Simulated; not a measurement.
AlH2(NCO) (CH₂AlNO), relaxed as a singlet with RKS r2SCAN-D4/def2-TZVP, starting from the GFN2-xTB geometry. Force threshold 0.02 eV/Å.

Start:

```
atom   x (Å)   y (Å)   z (Å)
 Al1  -0.630  -0.661  -0.828
  H2   0.100  -1.722  -1.661
  H3  -2.128  -0.398  -1.033
  N4   0.275   0.284   0.390
  C5   0.894   0.935   1.184
  O6   1.489   1.561   1.948
```

Problem. Estimate the energy that the relaxation releases and the steps that it takes.

Solution. 0.05 eV, in 5 steps; 8 s on 2 threads of AMD EPYC 7R13 on a shared host. No frequencies were taken in this run, so the end may be a saddle point.

Problem. Does the start keep its bonding and symmetry?

Solution. By distances, no bond broke or formed. The bond that changes most is Al1–H3, from 1.53 to 1.57 Å (atoms count from 1). Point group C2v at the start, C2v at the end, both within 0.05 Å.

Problem. Predict the relaxed structure.

Solution. 
Cartesian coordinates in Å:
```
Al -0.6312 -0.6608 -0.8334
H 0.1635 -1.7435 -1.6547
H -2.1671 -0.3554 -0.9954
N 0.2688 0.2824 0.3628
C 0.8834 0.9251 1.1676
O 1.4826 1.5522 1.9531
```
Bond lengths: 1 × C–N 1.20 Å; 1 × Al–N 1.77 Å; 1 × C–O 1.17 Å; 2 × Al–H 1.57 Å.
